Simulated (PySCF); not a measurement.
C2H8BN (SMILES CBNC), singlet, at a GFN2-xTB geometry; B3LYP/6-31G, IEF-PCM(chloroform) (PySCF).

PySCF was given this input:
```python
from pyscf import gto, scf, dft, solvent

mol = gto.Mole()
mol.atom = '''
    B    -0.589798   -0.099154    0.840430
    H    -1.510874   -0.380276    1.513981
    C     0.702699    0.601330    1.443577
    H     1.596110   -0.001741    1.286108
    H     0.617923    0.774572    2.513065
    H     0.890527    1.567148    0.976040
    N    -0.679173   -0.405085   -0.504147
    C     0.292715   -0.174380   -1.548427
    H    -1.511281   -0.850439   -0.864031
    H    -0.119668    0.473354   -2.327998
    H     0.595712   -1.117319   -2.013624
    H     1.172263    0.304360   -1.127567
'''
mol.basis = '6-31g'
mol.charge = 0
mol.spin = 0
mol.verbose = 4
mol.build()

mf = dft.RKS(mol)
mf.xc = 'b3lyp'
mf = mf.PCM()
mf.with_solvent.method = 'IEF-PCM'
mf.with_solvent.eps = 4.7113
mf.with_solvent.vdw_scale = 1.1
mf.kernel()
mf.analyze()
```

It wrote (shortened):

```
PySCF version 2.14.0

[INPUT] verbose = 4
[INPUT] num. atoms = 12
[INPUT] num. electrons = 32
[INPUT] charge = 0
[INPUT] spin (= nelec alpha-beta = 2S) = 0
[INPUT] symmetry False subgroup None
[INPUT] Mole.unit = angstrom
[INPUT] Symbol           X                Y                Z      unit          X                Y                Z       unit  Magmom
[...]
nuclear repulsion = 116.740410126188
number of shells = 36
number of NR pGTOs = 120
number of NR cGTOs = 52
basis = 6-31g
ecp = {}

******** <class 'pyscf.solvent._attach_solvent.PCMRKS'> ********
method = PCMRKS
initial guess = minao
damping factor = 0
level_shift factor = 0
DIIS = <class 'pyscf.scf.diis.CDIIS'>
diis_start_cycle = 1
diis_space = 8
diis_damp = 0
SCF conv_tol = 1e-09
SCF conv_tol_grad = None
SCF max_cycles = 50
direct_scf = True
direct_scf_tol = 1e-13
XC library pyscf.dft.libxc version 7.1.2
    S. Lehtola, C. Steigemann, M. J. T. Oliveira, and M. A. L. Marques,  SoftwareX 7, 1–5 (2018)
XC functionals = b3lyp
    P. J. Stephens, F. J. Devlin, C. F. Chabalowski, and M. J. Frisch,  J. Phys. Chem. 98, 11623 (1994)
radial grids:
    Treutler-Ahlrichs [JCP 102, 346 (1995); DOI:10.1063/1.469408] (M4) radial grids

becke partition: Becke, JCP 88, 2547 (1988); DOI:10.1063/1.454033
pruning grids: <function nwchem_prune>
grids dens level: 3
symmetrized grids: False
atomic radii adjust function: <function treutler_atomic_radii_adjust>
small_rho_cutoff = 0
******** <class 'pyscf.solvent.pcm.PCM'> (In testing) ********

WARN: PCM is an experimental feature. It is still in testing.
Features and APIs may be changed in the future.

lebedev_order = 29 (302 grids per sphere)
eps = 4.7113
frozen = False
Set gradient conv threshold to 3.16228e-05
Initial guess from minao.
tot grids = 134648
PCM E_diel = -0.000616071977474544
Solvent Energy = -0.000616071977474544
init E= -160.794091849752
[...]
PCM E_diel = -0.00671357467909247
Solvent Energy = -0.00671357467909247
cycle= 1 E= -160.588459305765  delta_E= 0.206  |g|= 0.435  |ddm|=  2.9
[...]
PCM E_diel = -0.00369964829420509
Solvent Energy = -0.00369964829420509
cycle= 2 E= -160.576766209525  delta_E= 0.0117  |g|= 0.494  |ddm|= 0.873
[...]
PCM E_diel = -0.00378860390005425
Solvent Energy = -0.00378860390005425
cycle= 3 E= -160.639177294101  delta_E= -0.0624  |g|= 0.0599  |ddm|= 0.467
[...]
PCM E_diel = -0.00411807925602327
Solvent Energy = -0.00411807925602327
cycle= 4 E= -160.639976682412  delta_E= -0.000799  |g|= 0.0199  |ddm|= 0.0614
[...]
PCM E_diel = -0.00408549944233181
Solvent Energy = -0.00408549944233181
cycle= 5 E= -160.640063641953  delta_E= -8.7e-05  |g|= 0.00443  |ddm|= 0.0176
[...]
PCM E_diel = -0.00406898305204917
Solvent Energy = -0.00406898305204917
cycle= 6 E= -160.640069404182  delta_E= -5.76e-06  |g|= 0.000446  |ddm|= 0.00508
[...]
PCM E_diel = -0.0040682876397854
Solvent Energy = -0.0040682876397854
cycle= 7 E= -160.640069464476  delta_E= -6.03e-08  |g|= 9.82e-05  |ddm|= 0.000632
[...]
PCM E_diel = -0.00406863329939608
Solvent Energy = -0.00406863329939608
cycle= 8 E= -160.640069466917  delta_E= -2.44e-09  |g|= 2.64e-05  |ddm|= 0.000108
[...]
PCM E_diel = -0.00406861745126693
Solvent Energy = -0.00406861745126693
cycle= 9 E= -160.640069467101  delta_E= -1.84e-10  |g|= 1.41e-06  |ddm|= 2.48e-05
[...]
PCM E_diel = -0.0040686183508467
Solvent Energy = -0.0040686183508467
Extra cycle  E= -160.6400694671  delta_E= 5.12e-13  |g|= 1.53e-06  |ddm|= 3.13e-06
converged SCF energy = -160.6400694671
**** SCF Summaries ****
Total Energy =                        -160.640069467100176
Nuclear Repulsion Energy =             116.740410126187527
One-electron Energy =                 -446.041449803789988
Two-electron Energy =                  168.665038828853142
Two-electron Coulomb Energy =          193.565849160564454
DFT Exchange-Correlation Energy =      -24.900810331711327
HOMO-LUMO gap [eV] =                     8.071665220194692
**** MO energy ****
[...]
 ** Mulliken pop on meta-lowdin orthogonal AOs  **
 ** Mulliken pop  **
 ** Mulliken atomic charges  **
charge of    0B =      0.00049
charge of    1H =     -0.01860
charge of    2C =     -0.43111
charge of    3H =      0.11366
charge of    4H =      0.10811
charge of    5H =      0.11368
charge of    6N =     -0.23494
charge of    7C =     -0.22956
charge of    8H =      0.23325
charge of    9H =      0.11141
charge of   10H =      0.11140
charge of   11H =      0.12220
Dipole moment(X, Y, Z, Debye):  0.19975, -0.36587, -2.30772
```
